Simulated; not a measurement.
Values are calculated unless marked as measured or tabulated.
All-electron atom: O3+ in [He] 2s2 2p1. Level of theory: Dirac Kohn-Sham, PBEsol, spin-unpolarised, spherical densities, finite nucleus; open shells fill j = l - 1/2 first; Fermi nuclear charge, rms radius 2.6991 fm (a radial shooting solver on a logarithmic mesh with Libxc functionals).

Unscreened Slater integrals over Kohn-Sham orbitals (hartree). Large and small components are both included. Empty in this configuration: 2p3/2.

integral,value
"F0(2p1/2,2p1/2)",0.99311
"F0(2p1/2,2s1/2)",0.95185
"G1(2p1/2,2s1/2)",0.57479
"F0(2p1/2,1s1/2)",1.3788
"G1(2p1/2,1s1/2)",0.18370
"F0(2p1/2,2p3/2)",0.99260
"G2(2p1/2,2p3/2)",0.46503
"F0(2s1/2,2s1/2)",0.92470
"F0(2s1/2,1s1/2)",1.2986
"G0(2s1/2,1s1/2)",0.10842
"F0(2s1/2,2p3/2)",0.95142
"G1(2s1/2,2p3/2)",0.57482
"F0(1s1/2,1s1/2)",4.7251
"F0(1s1/2,2p3/2)",1.3771
"G1(1s1/2,2p3/2)",0.18335
"F0(2p3/2,2p3/2)",0.99209
"F2(2p3/2,2p3/2)",0.46501

Time and hardware: the calculation behind this needed 0.04 s on one thread (processor not recorded).
